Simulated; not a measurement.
Task: The mean radii <r> (bohr) of the occupied orbitals of an atom or ion are listed with their occupations. Calculated with a radial shooting solver on a logarithmic mesh with Libxc functionals: scalar-relativistic Kohn-Sham, PBE, spin-polarised, spherical densities, finite nucleus; Fermi nuclear charge, rms radius of each element as measured or else 0.836 A^(1/3) + 0.57 fm.

orbital  occ.      <r>
1s up       1  0.01344
1s down     1  0.01344
2s up       1  0.05640
2s down     1  0.05640
2p up       3  0.05269
2p down     3  0.05269
3s up       1   0.1455
3s down     1   0.1455
3p up       3   0.1500
3p down     3   0.1500
3d up       5   0.1365
3d down     5   0.1365
4s up       1   0.3148
4s down     1   0.3148
4p up       3   0.3394
4p down     3   0.3394
4d up       5   0.3520
4d down     5   0.3520
4f up       7   0.3473
4f down     7   0.3473
5s up       1   0.6532
5s down     1   0.6523
5p up       3   0.7353
5p down     3   0.7339
5d up       5   0.8595
5d down     5   0.8575
6s up       1    1.418
6s down     1    1.420
6p up       3    1.730
6p down     3    1.733
5f up       3    1.310
7s up       1    3.442
6d up       1    2.623
7p up       1    4.459

Name the element and its charge. Open shells, if any, are filled with parallel spins first.

Result: Z = 93, neptunium, charge +1: Np+ in [Rn] 5f3 6d1 7s1 7p1. The 1s radius gives Z: for a bare nucleus <r> = (2 gamma + 1)/(2Z) with gamma = sqrt(1 - (Z/c)^2), 0.01327 bohr for Z = 93, and screening makes it slightly larger (0.01344 here). The occupations add up to 92, and the charge is Z minus that.

The run behind this took 0.31 s of wall time on one thread (processor not recorded).
